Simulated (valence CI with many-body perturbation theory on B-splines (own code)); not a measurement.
# From CI to CI+MBPT in Mt XXXIX

Computed by configuration interaction combined with many-body perturbation theory (CI+MBPT): three valence electrons over a frozen Dirac-Fock core [Xe] 4f14, a basis of 9 s, 9 p, 10 d, 8 f, 5 g, 3 h, 1 i functions for each j, with the one-electron correlation potential Σ1, the two-electron term Σ2, the three-electron term Σ3, Breit, model QED; selected CI, second order for the rest (own B-spline code, finite nucleus).

The last digits are not significant, and no measured levels were compared; by estimate large intervals hold to a few tenths of a per cent, small ones and those within an open d or f shell to about a per cent. Only levels of the ground parity were solved; by the run's estimate the other parity begins above the list, which can be wrong where configurations are misplaced.

Each rung adds one term. CI alone is the Dirac-Coulomb CI over the frozen core; QED comes last and gives the full result, which names the levels. Energies are above (5d3/2^3) J=3/2 on the same rung, in cm⁻¹.

Levels are named by their leading jj configuration (3d3/2^4 stands for four electrons in 3d with j = 3/2), which in mixed levels can hold well under half, so a name can repeat and another be missing. Letters in brackets count levels of one name in rising energy.

```csv
Level,CI alone
(5d3/2^2 5d5/2) J=5/2 [a],254843
(5d3/2^2 5d5/2) J=3/2,268002
(5d3/2^2 5d5/2) J=9/2,284169
(5d3/2^2 5d5/2) J=1/2,282216
(5d3/2^2 5d5/2) J=7/2,283883
(5d3/2^2 5d5/2) J=5/2 [b],342556
(5d3/2 5d5/2^2) J=7/2 [a],531911
(5d3/2 5d5/2^2) J=9/2,546855
(5d3/2 5d5/2^2) J=3/2 [a],554291
(5d3/2 5d5/2^2) J=1/2,561905
(5d3/2 5d5/2^2) J=5/2 [a],564597
(5d3/2 5d5/2^2) J=11/2,572528
(5d3/2 5d5/2^2) J=7/2 [b],591245
(5d3/2 5d5/2^2) J=5/2 [b],590470
(5d3/2 5d5/2^2) J=3/2 [b],638723
(5d5/2^3) J=9/2,822644
```

**Question.** What do these energies become with core correlation, Breit and QED?

**Answer.** (5d3/2^2 5d5/2) J=5/2 [a] 254449 (-394); (5d3/2^2 5d5/2) J=3/2 267442 (-560); (5d3/2^2 5d5/2) J=9/2 281238 (-2930); (5d3/2^2 5d5/2) J=1/2 281358 (-859); (5d3/2^2 5d5/2) J=7/2 281602 (-2281); (5d3/2^2 5d5/2) J=5/2 [b] 339808 (-2748); (5d3/2 5d5/2^2) J=7/2 [a] 531041 (-870); (5d3/2 5d5/2^2) J=9/2 544734 (-2121); (5d3/2 5d5/2^2) J=3/2 [a] 554024 (-267); (5d3/2 5d5/2^2) J=1/2 561441 (-464); (5d3/2 5d5/2^2) J=5/2 [a] 562388 (-2209); (5d3/2 5d5/2^2) J=11/2 568332 (-4196); (5d3/2 5d5/2^2) J=7/2 [b] 587697 (-3547); (5d3/2 5d5/2^2) J=5/2 [b] 587735 (-2735); (5d3/2 5d5/2^2) J=3/2 [b] 637408 (-1316); (5d5/2^3) J=9/2 821125 (-1519).

**Question.** How does the ionisation energy move along the ladder, and which term matters most?

**Answer.** CI alone 1351.1, + Σ1 1353.8, + Σ2 1355.1, + Σ3 1355.1, + Breit 1353.9, + QED 1354.0 eV. The largest step is Σ1, 2.7 eV. NIST lists 1352 ± 4 eV (theoretical).

The calculation behind this took 80 s of wall time on one thread of Intel Xeon Platinum 8488C (Sapphire Rapids). The host was shared with other jobs.
